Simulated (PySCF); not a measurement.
Al(H)(F)2(NH3) (AlF2H4N), SMILES N.[AlH]([F])[F] (of its parts, which are bonded in the computed structure), neutral, multiplicity 1.

The structure is a stationary point at TPSSh-D3(BJ)/def2-SVP.

The numbers are results of TPSSh-D3(BJ)/def2-SVP in PySCF, not measurements.

Frequencies are harmonic and unscaled.

Computed normal modes with their intensities:
```tsv
mode	ν (cm⁻¹)	IR (km/mol)	Raman (Å⁴/amu)	depolarisation	moving atoms (share of kinetic energy)
1	106	0.1	0.0	–	H 96 %
2	135	6.4	0.2	0.75	F 46 %, H 24 %, N 23 %
3	195	24.9	0.3	0.57	F 42 %, H 22 %, N 19 %, Al 16 %
4	251	16.4	0.5	0.75	F 66 %, Al 27 %
5	449	3.7	2.3	0.26	N 49 %, Al 28 %, H 23 %
6	574	178.3	2.3	0.68	H 69 %, Al 18 %
7	582	1.7	2.9	0.75	H 82 %, N 15 %
8	681	93.9	5.5	0.67	H 67 %, F 23 %
9	698	105.5	9.2	0.75	H 81 %, F 15 %
10	767	155.0	4.1	0.15	F 48 %, Al 32 %, H 18 %
11	897	223.2	0.2	0.75	Al 52 %, F 40 %
12	1223	194.5	0.7	0.32	H 82 %, N 18 %
13	1629	23.8	7.2	0.75	H 95 %
14	1641	23.2	7.6	0.75	H 95 %
15	1975	207.8	91.3	0.12	H 97 %
16	3431	18.1	90.1	0.00	H 98 %
17	3550	60.4	37.7	0.75	H 92 %, N 8 %
18	3561	50.8	41.5	0.74	H 92 %, N 8 %
```
